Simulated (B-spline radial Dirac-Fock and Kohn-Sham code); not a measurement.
Pa⁺: M5-N45N45 lines in intermediate coupling

System: protactinium as Pa⁺, [Rn] 6d2 7s2 (an excited configuration).

Method: Dirac-Fock energy differences between relaxed states, corrected for Breit and QED terms. Computed with a B-spline atomic structure program. The two-hole levels come from diagonalising the Coulomb interaction among the jj configurations; intensities are independent-particle Coulomb rates. Kinetic energies are from the vacuum level. Correlation and solid-state effects are left out. Open outer shells are spectators and are not coupled to the holes.

| kinetic energy (eV) | J | leading jj holes (weight) | leading LS term (weight) | intensity (%) |
| --- | --- | --- | --- | --- |
| 1866.7 | 0 | N4N4 (0.99) | ³P0 (0.50) | 0.3 |
| 1878.4 | 2 | N4N4 (1.00) | ³F2 (0.61) | 0.6 |
| 1913.6 | 4 | N4N5 (0.99) | ¹G4 (0.86) | 21.5 |
| 1914.4 | 1 | N4N5 (1.00) | ³P1 (1.00) | 6.3 |
| 1916.5 | 2 | N4N5 (0.99) | ³P2 (0.51) | 9.9 |
| 1921.0 | 3 | N4N5 (1.00) | ³F3 (1.00) | 10.3 |
| 1946.3 | 0 | N5N5 (0.99) | ¹S0 (0.50) | 5.5 |
| 1955.9 | 2 | N5N5 (1.00) | ¹D2 (0.49) | 19.0 |
| 1960.0 | 4 | N5N5 (0.99) | ³F4 (0.86) | 26.7 |

The strongest line, by its leading LS label ³F4, lies at 1960.0 eV. The mean weight of the leading component is 1.00 in jj and 0.70 in LS coupling, so jj labels describe these levels better.
